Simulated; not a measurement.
Species: the rutherfordium ion Rf3+. Configuration: [Rn] 5f14 7s1.

Method: Dirac Kohn-Sham, BLYP, spin-unpolarised, spherical densities, point nucleus; computed with a radial shooting solver on a logarithmic mesh with Libxc functionals.

Energy parts (hartree):
part                        energy
total                  -38778.9585
kinetic                 52046.1337
electron-nucleus      -104266.8676
Hartree                 14049.4527
exchange-correlation     -607.6772

Orbitals (lengths in bohr, moments of r in powers of bohr; <r^-3> diverges for s and p1/2):
orbital  occ.  eigenvalue (hartree)  <r^-3>
1s1/2       2             -5799.973       -
2s1/2       2             -1138.679       -
2p1/2       2             -1101.109       -
2p3/2       4             -836.0689   55710
3s1/2       2             -298.9145       -
3p1/2       2             -282.0686       -
3p3/2       4             -219.0541   14600
3d3/2       4             -194.1792    2631
3d5/2       6             -182.5133    1864
4s1/2       2             -82.18042       -
4p1/2       2             -74.37418       -
4p3/2       4             -56.96833    4120
4d3/2       4             -45.15509   715.3
4d5/2       6             -42.15447   490.4
4f5/2       6             -26.58975   129.6
4f7/2       8             -25.73719   119.0
5s1/2       2             -20.24884       -
5p1/2       2             -16.96798       -
5p3/2       4             -12.29866    1097
5d3/2       4              -7.62761   165.8
5d5/2       6              -6.94852   111.1
5f5/2       6              -1.72063   17.60
5f7/2       8              -1.61033   15.66
6s1/2       2              -3.86672       -
6p1/2       2              -2.84830       -
6p3/2       4              -2.07722   167.9
7s1/2       1              -1.03461       -

The highest occupied level is 7s1/2 at -28.153 eV. The density falls to 0.001 e/bohr^3 at r = 3.81 bohr.

Timing: the run behind this took 0.27 s of wall time on one thread (processor not recorded).
